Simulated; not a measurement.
Reactions of C3H9ClFNOSn, SMILES `C[O][Sn]([F])([Cl])[N](C)C`.

Computed with an electronic-structure code on PBE0-D4/def2-TZVP structures; ΔE is electronic, products minus reactants. CBS: MP2 limit from def2 TZ/QZ plus the TZ coupled-cluster correction, frozen cores. This one scheme is used for every species, atoms too. DFT in def2-TZVPP. No spin–orbit coupling; open shells (•) take unrestricted orbitals. Spin–orbit coupling would lower the free atoms: a little for C, Cl, F, O; strongly for Sn. Elements past krypton have def2 core potentials. For Sn outer-core shells are correlated without core-valence functions, so the limit isn't a true one: a few kJ/mol of doubt a bond, and 10 to 20 or more in all where bonds break to atoms. Each species was taken in one conformer, which may not be the lowest.

```
                                                              reaction  CCSD(T)/CBS(def2) (kJ/mol)
          `C[O][Sn]([F])([Cl])[N](C)C` → `C[O][SnH]([F])[Cl]` + `C=NC`                         115
`C[O][Sn]([F])([Cl])[N](C)C` + H₂O → `C[O][Sn]([OH])([F])[Cl]` + `CNC`                         -10
      `C[O][Sn]([F])([Cl])[N](C)C` + H₂ → `C[O][SnH]([F])[Cl]` + `CNC`                           ?
 `C[O][Sn]([F])([Cl])[N](C)C` → 3 C• + Cl• + F• + 9 H• + N• + O• + Sn•                        6211
```

**Question.** Fill in the missing values. (An estimate is asked.)

**Answer.** The calculation gave: `C[O][Sn]([F])([Cl])[N](C)C` + H₂ → `C[O][SnH]([F])[Cl]` + `CNC`: -14.0 kJ/mol.

Largest T1 diagnostic: 0.014, for `C[O][Sn]([OH])([F])[Cl]`.

Wall times of runs on species here (2 to 17 atoms): PBE0-D4/def2-TZVPP single point (7 runs), 0.05 to 2.8 s each on 2 to 4 threads, plus one NVIDIA H100 GPU for 2 of the runs; PBE0-D4/def2-TZVP vibrational analysis (5 runs), 0.15 s to 2 min each on 2 to 4 threads. The processor was AMD EPYC 7R13 (where recorded). Some hosts and some GPUs were shared, so the times are rough. The program was a development build.
